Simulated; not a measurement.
`BC1C[SiH2]1` + `[CH3][Ge]([NH2])([F])[Cl]` → `B[C@@H]1C[Si@@H]1F` + `[CH3][GeH]([NH2])[Cl]`  (redistribution)

Computed with an electronic-structure code on PBE0-D4/def2-TZVP structures; ΔE is electronic, products minus reactants. CCSD(T)/CBS adds triple-zeta CCSD(T) − MP2 to the extrapolated MP2 energy (def2 sets, frozen cores). DFT in def2-TZVPP. For Ge outer-core shells are correlated without core-valence functions, which leaves a few kJ/mol of doubt a bond. Scalar relativity is left out up to krypton. Each species was taken in one conformer, which may not be the lowest.

`BC1C[SiH2]1`:

Z-matrix (Å, degrees):
```
Si
C 1 1.928
B 1 2.466 2 37.4
C 1 1.848 2 47.3 3 -128.1
H 1 1.475 2 114.3 3 123.3
H 1 1.472 2 122.9 3 -25.8
H 2 1.089 1 109.8 3 -122.6
H 3 1.197 1 124.2 2 103.4
H 3 1.202 1 92.9 2 -126.9
H 4 1.084 1 119.4 2 -109.5
H 4 1.086 1 115.6 2 109.4
```

`[CH3][Ge]([NH2])([F])[Cl]`:

Z-matrix (Å, degrees):
```
C
Ge 1 1.923
H 1 1.089 2 109.3
H 1 1.090 2 109.9 3 -119.6
H 1 1.090 2 109.2 3 120.2
N 2 1.811 1 114.6 3 -176.4
F 2 1.731 1 110.4 3 -59.5
Cl 2 2.159 1 109.6 3 54.5
H 6 1.011 2 115.0 1 -65.0
H 6 1.011 2 113.7 1 168.2
```

`B[C@@H]1C[Si@@H]1F`:

Cartesian coordinates in Å:
```
B -1.060 0.639 -1.042
C -0.105 0.759 0.108
C 1.311 0.097 0.143
Si 0.021 -1.006 0.757
F -0.454 -2.269 -0.082
H -2.126 1.179 -0.988
H -0.794 -0.053 -1.986
H -0.315 1.458 0.916
H 1.734 -0.094 -0.839
H 2.019 0.547 0.830
H -0.230 -1.257 2.184
```

`[CH3][GeH]([NH2])[Cl]`:

Z-matrix (Å, degrees):
```
C
Ge 1 1.934
H 1 1.091 2 109.7
H 1 1.091 2 109.8 3 120.0
H 1 1.090 2 109.9 3 -119.4
N 2 1.822 1 109.6 3 -59.5
Cl 2 2.185 1 106.3 3 61.6
H 2 1.534 1 116.0 3 178.2
H 6 1.011 2 114.7 1 55.1
H 6 1.010 2 114.8 1 -177.8
```

**Question.** Is it downhill or uphill in electronic energy at CCSD(T)/CBS, and by how much? (Best estimate.)

**Answer.** The calculation gave: Downhill: ΔE = -8.9 kcal/mol.

**Question.** What do these levels give: PBE-D4, B2PLYP, MP2/def2-TZVPP, SCS-MP2/def2-TZVPP, HF/def2-QZVPP, HF/CBS(def2)? (An estimate is asked.)

**Answer.** The calculation gave: PBE-D4 -6.6, B2PLYP -8.9, MP2/def2-TZVPP -8.0, SCS-MP2/def2-TZVPP -8.6, HF/def2-QZVPP -11.9, HF/CBS(def2) -11.9 kcal/mol.

Largest T1 diagnostic among the species: 0.012.

From PBE to PBE0 (25 % exact exchange), in def2-TZVPP and without D4, ΔE moves by −0.9 kcal/mol. In def2-TZVPP, CCSD(T) changes the Hartree–Fock value by +3.8 kcal/mol (the triples alone add +1.0 kcal/mol) and MP2 changes it by +3.8 kcal/mol.

Wall times of runs on species here (10 to 11 atoms): PBE-D4/def2-TZVPP single point (4 runs), 2.7 to 4.9 s each; PBE0-D4/def2-TZVPP single point (4 runs), 3.6 to 6.5 s each; MP2/def2-QZVPP single point (4 runs), 26 to 45 s each; PBE0-D4/def2-TZVP relaxation (4 runs), 43 s to 1.7 min each; PBE0-D4/def2-TZVP vibrational analysis (3 runs), 2.4 to 5 min each; CCSD(T)/def2-TZVPP single point (4 runs), 3 to 7.9 min each. They ran on 2 to 4 threads of various Arm Neoverse processors (where recorded). Some hosts were shared, and the program was a development build.
